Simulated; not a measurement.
Family: paddlewheels M2(formate)4. Gas-phase values, no solvent. Each species was relaxed from one start; no search for lower structures was made at this level. Multiplicities of some members were assumed. In the def2 sets, heavy atoms carry core potentials.

The HOMO from two functionals at the same geometries (r2SCAN-D4/def2-SVP), both: PBE-D3(BJ)/def2-TZVP and PBE0-D3(BJ)/def2-TZVP.

```csv
species,PBE0-D3(BJ)/def2-TZVP (eV)
"WW, multiplicity 1 (W2(HCO2)4)",-4.93
"MoW, multiplicity 1",-5.19
"RhRh, multiplicity 1 (Rh2(HCO2)4)",-6.80
"ZnZn, multiplicity 1 (Zn2(HCO2)4)",-8.28
```

Problem. What does PBE-D3(BJ)/def2-TZVP give for each?

Solution. 
- WW, multiplicity 1 (W2(HCO2)4): -4.44
- MoW, multiplicity 1: -4.62
- RhRh, multiplicity 1 (Rh2(HCO2)4): -5.05
- ZnZn, multiplicity 1 (Zn2(HCO2)4): -6.71
Over these rows, drawn at random from the members with no instability flagged (it was tested for open shells, ions and some series alone), PBE minus PBE0-D3(BJ): mean +1.09 eV, from +0.49 eV to +1.74 eV.
